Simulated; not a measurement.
Am+, configuration [Rn] 5f7 7p1 (not the ground configuration). All-electron calculation, scalar-relativistic Kohn-Sham, LDA (Slater exchange, Perdew-Wang correlation), spin-polarised, spherical densities, finite nucleus; open shells are filled with parallel spins first (spin-orbit coupling, left out, can overturn this in heavy ions); Fermi nuclear charge, rms radius 5.9048 fm. Program: a radial shooting solver on a logarithmic mesh with Libxc functionals.

Unscreened Slater integrals over Kohn-Sham orbitals (hartree). They are taken over the spin-up orbitals.

integral       value
F0(7p,7p)    0.18539
F2(7p,7p)    0.10268
F0(7p,5f)    0.23744
F2(7p,5f)   0.040586
G2(7p,5f)   0.010967
G4(7p,5f)  0.0097160
F0(7p,6p)    0.23277
F2(7p,6p)   0.053476
G0(7p,6p)  0.0093396
G2(7p,6p)   0.012831
F0(7p,6s)    0.23682
G1(7p,6s)   0.016883
F0(5f,5f)    0.69768
F2(5f,5f)    0.33959
F4(5f,5f)    0.21929
F6(5f,5f)    0.16012
F0(5f,6p)    0.57795
F2(5f,6p)    0.26061
G2(5f,6p)    0.18261
G4(5f,6p)    0.13246
F0(5f,6s)    0.66589
G3(5f,6s)    0.21584
F0(6p,6p)    0.52192
F2(6p,6p)    0.28448
F0(6p,6s)    0.57309
G1(6p,6s)    0.35276
F0(6s,6s)    0.65063

Derived for the open shells (J is the average intra-shell exchange parameter used in DFT+U). 5f: F4/F2 = 0.646, F6/F2 = 0.472, J = (286 F2 + 195 F4 + 250 F6)/6435 = 0.02796 hartree. 7p: J = F2/5 = 0.02054 hartree.

The run behind this took 0.37 s (wall time) on one thread (processor not recorded).
